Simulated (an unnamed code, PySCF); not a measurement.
Species: BH, charge 0, multiplicity 3 (the excited ³Π state; the ground state of BH is the closed-shell singlet, whose electron affinity is much smaller than the values below). SMILES: [BH]
Geometry: optimised at B3LYP-D3(BJ)/def2-TZVP (unnamed code).

Property: vertical electron affinity (to the doublet state of charge -1; a negative value means that the extra electron is unbound and the number depends on the basis; each state is the SCF solution reached for its spin; the UHF <S^2> is 1.15 for the doublet (pure: 0.75); for the doublet T1 is 0.118), in eV. Correlated levels leave the core frozen; radicals and triplets are spin-unrestricted; no spin-orbit term is included. Non-relativistic. Anions need diffuse functions: plain sets have none, and the def2-D sets add few, on some elements no p functions. CBS(X,Y): correlation extrapolated as X^-3; Hartree-Fock from the larger set. The bracket is a focal-point correction in the basis named.

```csv
level,program,vertical electron affinity (eV),minus last row
HF/aug-cc-pVDZ,unnamed code,0.02,-1.34
SVWN5/def2-TZVPD,unnamed code,1.29,-0.07
PBE/def2-TZVPD,unnamed code,1.16,-0.20
M06-2X/def2-TZVPD,PySCF,1.17,-0.19
wB97M-V/def2-TZVPD,unnamed code,1.26,-0.10
wB97X/def2-TZVPD,unnamed code,1.15,-0.21
B2PLYP/def2-TZVPD,unnamed code,1.11,-0.25
"MP2/CBS(def2-TZVPPD,def2-QZVPPD)",unnamed code,0.88,-0.48
RI-MP2/aug-cc-pVTZ,unnamed code,0.89,-0.47
RI-MP2/aug-cc-pVQZ,unnamed code,0.92,-0.44
SCS-MP2/aug-cc-pVDZ,unnamed code,0.85,-0.51
CCSD/aug-cc-pVTZ,unnamed code,1.24,-0.12
CCSD/aug-cc-pVQZ,unnamed code,1.26,-0.10
CCSD/def2-QZVPPD,unnamed code,1.17,-0.19
CCSD(T)/aug-cc-pVDZ,unnamed code,1.23,-0.13
CCSD(T)/def2-TZVPPD,unnamed code,1.14,-0.22
"RI-MP2/CBS(aug-cc-pVTZ,aug-cc-pVQZ)+[CCSD(T)-MP2]/aug-cc-pVDZ",unnamed code,1.39,0.03
"RI-MP2/CBS(aug-cc-pVTZ,aug-cc-pVQZ)+[CCSD(T)-MP2]/aug-cc-pVTZ",unnamed code,1.38,0.02
"RI-MP2/CBS(def2-TZVPPD,def2-QZVPPD)+[CCSD(T)-MP2]/def2-TZVPPD",unnamed code,1.29,-0.07
"RI-MP2/CBS(aug-cc-pVTZ,aug-cc-pVQZ)+[CCSD(T)-MP2]/aug-cc-pVQZ",unnamed code,1.37,0.01
"CCSD(T)/CBS(aug-cc-pVTZ,aug-cc-pVQZ)",unnamed code,1.36,0.00
```
